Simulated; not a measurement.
Values are calculated unless marked as measured or tabulated.
The bohrium ion Bh4+, configuration [Rn] 5f14 6d3.

Code: a radial shooting solver on a logarithmic mesh with Libxc functionals. Model: Dirac Kohn-Sham, exchange-only LDA, spin-unpolarised, spherical densities, finite nucleus; open shells fill j = l - 1/2 first; Fermi nuclear charge, rms radius 5.97 fm (estimated from 0.836 A^(1/3) + 0.57 fm).

Energy parts (hartree):
| part | energy |
|---|---|
| total | -41757.8753 |
| kinetic | 56801.4184 |
| electron-nucleus | -112932.0338 |
| Hartree | 14980.3184 |
| exchange | -607.5783 |

Orbitals (lengths in bohr, moments of r in powers of bohr):
orbital  occ.  eigenvalue (hartree)       <r^4>  small-component weight
1s1/2       2             -6216.706   8.355e-08                1.83e-01
2s1/2       2             -1236.594  0.00001035                4.46e-02
2p1/2       2             -1202.397   5.535e-06                4.51e-02
2p3/2       4             -894.3904  0.00001446                3.52e-02
3s1/2       2             -327.7814   0.0003701                1.56e-02
3p1/2       2             -311.2745   0.0003019                1.57e-02
3p3/2       4             -237.6006   0.0006038                1.27e-02
3d3/2       4             -211.5747   0.0003670                1.26e-02
3d5/2       6             -198.2643   0.0004403                1.20e-02
4s1/2       2             -91.91499    0.007042                6.00e-03
4p1/2       2             -83.97748    0.006855                5.92e-03
4p3/2       4             -63.37603     0.01253                4.78e-03
4d3/2       4             -50.91171     0.01210                4.56e-03
4d5/2       6             -47.42743     0.01407                4.31e-03
4f5/2       6             -31.00805     0.01205                3.97e-03
4f7/2       8             -30.00340     0.01293                3.86e-03
5s1/2       2             -23.62646      0.1066                2.21e-03
5p1/2       2             -20.17686      0.1187                2.10e-03
5p3/2       4             -14.48047      0.2194                1.64e-03
5d3/2       4              -9.43948      0.3092                1.41e-03
5d5/2       6              -8.61493      0.3658                1.31e-03
5f5/2       6              -2.83853       1.116                8.59e-04
5f7/2       8              -2.68761       1.251                8.21e-04
6s1/2       2              -5.00523       2.166                5.91e-04
6p1/2       2              -3.86069       3.074                5.02e-04
6p3/2       4              -2.82069       6.568                3.44e-04
6d3/2       3              -1.54352       20.25                1.96e-04
6d5/2       0              -1.45794       24.46                1.77e-04

The highest occupied level is 6d3/2 at -42.001 eV. For comparison, the ionisation energy in NIST's Atomic Spectra Database is 49.0 eV (semi-empirical). In exact Kohn-Sham theory the highest level is minus the ionisation energy, but local and semilocal functionals leave it too shallow, through self-interaction and a potential that decays too fast; potentials with the right tail come closer.

Beside tabulated values, note that spin-unpolarised runs miss the spin-polarisation part of the exchange energy of open shells.

Cost: the calculation behind this took 0.27 s of wall time on one thread (processor not recorded).
